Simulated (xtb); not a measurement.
xtb input (GFN2-xTB):

```bash
xtb mol.xyz --gfn 2 --sp --chrg -1 --uhf 1
```
mol.xyz:
```
3

Zn    -0.33633296    -0.31685854    -0.43001165
Cl     1.70736839     0.63245292    -0.98389702
Cl    -1.11383964    -0.07329080     1.74274111
```

End of the output:

```
         :::::::::::::::::::::::::::::::::::::::::::::::::::::
         ::                     SUMMARY                     ::
         :::::::::::::::::::::::::::::::::::::::::::::::::::::
         :: total energy              -9.949277425830 Eh    ::
         :: gradient norm              0.032324819931 Eh/a0 ::
         :: HOMO-LUMO gap              6.358953178973 eV    ::
         ::.................................................::
         :: SCC energy                -9.949982300127 Eh    ::
         :: -> isotropic ES            0.150281466811 Eh    ::
         :: -> anisotropic ES         -0.003697684886 Eh    ::
         :: -> anisotropic XC         -0.003674877055 Eh    ::
         :: -> dispersion             -0.001980173518 Eh    ::
         :: repulsion energy           0.000704874296 Eh    ::
         :: add. restraining           0.000000000000 Eh    ::
         :: total charge              -1.000000000000 e     ::
         :::::::::::::::::::::::::::::::::::::::::::::::::::::

           -------------------------------------------------
          |                Property Printout                |
           -------------------------------------------------

    * Orbital Energies and Occupations

         #    Occupation            Energy/Eh            Energy/eV
      -------------------------------------------------------------
         1        2.0000           -0.8640836             -23.5129
         2        2.0000           -0.8615799             -23.4448
         3        2.0000           -0.2930348              -7.9739
         4        2.0000           -0.2493037              -6.7839
         5        2.0000           -0.2473259              -6.7301
         6        2.0000           -0.2447066              -6.6588
         7        2.0000           -0.2405381              -6.5454
         8        2.0000           -0.2386118              -6.4930
         9        1.0000           -0.1378486              -3.7511 (HOMO)
        10                          0.0958386               2.6079 (LUMO)
        11                          0.2353546               6.4043
        12                          0.2411266               6.5614
Note: The following floating-point exceptions are signalling: IEEE_UNDERFLOW_FLAG IEEE_DENORMAL
normal termination of xtb
        13                          0.2415650               6.5733
        14                          0.2421684               6.5897
        15                          0.2423277               6.5941
        16                          0.2424104               6.5963
        17                          0.2432050               6.6179
        18                          0.2433650               6.6223
        19                          0.2443348               6.6487
        20                          0.2447264               6.6593
       ...                                ...                  ...
        22                          0.6087279              16.5643
      -------------------------------------------------------------
                  HL-Gap            0.2336872 Eh            6.3590 eV
             Fermi-level           -0.1046176 Eh           -2.8468 eV

     #   Z          covCN         q      C6AA      α(0)
     1  30 Zn       1.486     0.210   122.769    21.644
     2  17 Cl       0.743    -0.605   119.370    16.712
     3  17 Cl       0.743    -0.605   119.370    16.712

 Mol. C6AA /au·bohr⁶  :       1072.761684
 Mol. C8AA /au·bohr⁸  :      56446.251247
 Mol. α(0) /au        :         55.068390

Wiberg/Mayer (AO) data.
largest (>0.10) Wiberg bond orders for each atom

 ---------------------------------------------------------------------------
     #   Z sym  total        # sym  WBO       # sym  WBO       # sym  WBO
 ---------------------------------------------------------------------------
     1  30 Zn   1.190 --     3 Cl   0.595     2 Cl   0.595
     2  17 Cl   0.672 --     1 Zn   0.595
     3  17 Cl   0.672 --     1 Zn   0.595
 ---------------------------------------------------------------------------

Topologies differ in total number of bonds
Writing topology from bond orders to xtbtopo.mol

molecular dipole:
                 x           y           z       tot (Debye)
 q only:       -0.812      -0.765      -1.038
   full:       -0.606      -0.571      -0.775       2.891
molecular quadrupole (traceless):
                xx          xy          yy          xz          yz          zz
 q only:       -4.234      -3.643       7.901      11.893       2.583      -3.666
  q+dip:       -5.116      -4.985       9.873      13.948       2.534      -4.756
   full:       -5.267      -5.503      10.371      14.088       2.234      -5.104

           -------------------------------------------------
          | TOTAL ENERGY               -9.949277425830 Eh   |
          | GRADIENT NORM               0.032324819931 Eh/α |
          | HOMO-LUMO GAP               6.358953178973 eV   |
           -------------------------------------------------

------------------------------------------------------------------------
------------------------------------------------------------------------
 total:
 SCF:
```
